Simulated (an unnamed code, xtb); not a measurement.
Relative energy of two isomers of C2H9GeO+

We compare I, `[CH3][GeH]([CH3])[OH2+]`, a singlet, with II, `C[CH2][GeH2][OH2+]`, a singlet. Both are isolated ions in the gas phase, relaxed with B3LYP/6-31G*; the shapes shown needn't be the lowest conformers.

I (Å):

```xyz
13

C    -0.8480    2.4304    2.3024
C    -0.6662    0.7232   -0.6011
Ge    0.0523    1.1524    1.1534
O    -0.3003   -0.5924    2.2278
H    -1.9314    2.2884    2.2763
H    -0.4788    2.3399    3.3267
H    -0.6186    3.4364    1.9329
H     1.5805    1.0349    1.3092
H    -0.4485    1.5705   -1.2620
H    -0.1857   -0.1672   -1.0139
H    -1.7504    0.5880   -0.5639
H    -1.1532   -1.0610    2.1580
H     0.4124   -1.2566    2.2837
```

II (Å):

```xyz
13

C     0.1197    2.1823    2.3364
C     0.6696    1.0341    1.4773
Ge   -0.4692    0.5378   -0.0248
O    -2.1650   -0.1417    0.9325
H    -0.8288    1.9178    2.8138
H     0.8353    2.4145    3.1315
H    -0.0302    3.0950    1.7512
H     1.6303    1.3007    1.0151
H     0.8512    0.1250    2.0619
H    -1.2083    1.6354   -0.8089
H    -0.1553   -0.7261   -0.8463
H    -2.2084   -1.0713    1.2285
H    -3.0314    0.0983    0.5512
```

Energies in hartree; the thermal terms are from B3LYP/6-31G* harmonic frequencies (ideal gas, rigid rotor, one conformer each, 1000 K, 1 atm) and include the zero-point energy:

```
                               I            II
E, CCSD(T)/def2-SVP  −2231.392880  −2231.374552
    E, MP2/def2-SVP  −2231.331571  −2231.311814
  E, MP2/def2-TZVPP  −2231.925399  −2231.900498
  zero-point energy      0.106492      0.106431
      H(1000 K) − E      0.165441      0.163929
      G(1000 K) − E     −0.057651     −0.053270
```

Task: Correct the CCSD(T) difference for the basis set by the MP2 change, then work out ΔE, ΔE₀, ΔH and ΔG for I → II in kJ/mol (1 Eh = 2625.50 kJ/mol) and the equilibrium ratio [II]/[I].

Result: 1. Differences II − I: CCSD(T) +0.018328, MP2 in the small set +0.019757, MP2 in the large set +0.024901 Eh.
2. ΔE = +0.018328 + (+0.024901 − (+0.019757)) = +0.023472 Eh = +61.63 kJ/mol.
3. ΔE₀ = ΔE + ΔZPE = +0.023472 + (−0.000061) Eh = +61.47 kJ/mol.
4. ΔH = ΔE + (−0.001512) Eh = +57.66 kJ/mol.
5. ΔG = ΔE + (+0.004381) Eh = +73.13 kJ/mol, so ΔS = (ΔH − ΔG)/T = −15.5 J/(mol K).
6. kT = 3.1668 mEh, so K = [II]/[I] = exp(−ΔG/kT) = exp(−8.80) ≈ 1.5 × 10^−4.

Structure I is favoured at this temperature. An error of 4 kJ/mol in ΔG would change K by a factor of 1.6. The basis-set step is large, which makes the value less sure. Mirror images and further conformers aren't counted.

As drawn, II has 1 C–C, 1 Ge–H in place of 1 C–Ge, 1 C–H.

Other levels gave ΔE = +25.1 (GFN2-xTB); +50.2 (HF/STO-3G, GFN2-xTB geometries); +54.8 (r2SCAN-D4/def2-SVP, GFN2-xTB geometries); +55.2 (B3LYP/6-31G*); +52.0 (HF/def2-SVP); +51.9 (MP2/def2-SVP); +48.1 (CCSD(T)/def2-SVP) kJ/mol. The correlated steps freeze 12 core orbitals; the filled d shell of Ge is correlated, in a basis made for valence electrons. Programs: unnamed code, xtb 6.7.1.

Wall-clock times with 13 atoms in the input: unnamed code (12 runs), 0.16 s to 1.7 min each. They ran on 2 threads of Intel Xeon 6975P-C (Granite Rapids). The hosts were shared with other jobs. The unnamed code was a development build.
